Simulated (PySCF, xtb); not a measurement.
C₄H₆BFO, SMILES CB1CO/C1=C\F.

Harmonic wavenumbers (cm⁻¹) from GFN2-xTB (xtb) at its own minimum, in rising order: 19, 117, 139, 144, 239, 338, 496, 509, 565, 658, 739, 797, 833, 853, 1000, 1016, 1085, 1111, 1149, 1194, 1258, 1307, 1377, 1434, 1467, 1472, 1678, 2941, 2963, 3006, 3022, 3047, 3092.

Question: What does B3LYP-D3(BJ)/def2-SVP (PySCF) give at its own minimum? (The exact figures need the calculation; the answer reports its results.)

Answer: 15, 124, 140, 167, 259, 358, 495, 536, 579, 688, 783, 787, 831, 904, 964, 997, 1150, 1161, 1166, 1222, 1285, 1343, 1381, 1429, 1432, 1436, 1737, 3014, 3033, 3075, 3085, 3122, 3213. Paired by order, the mean absolute difference is 35 cm⁻¹ and the zero-point energies are 58.7 and 59.9 kcal/mol.
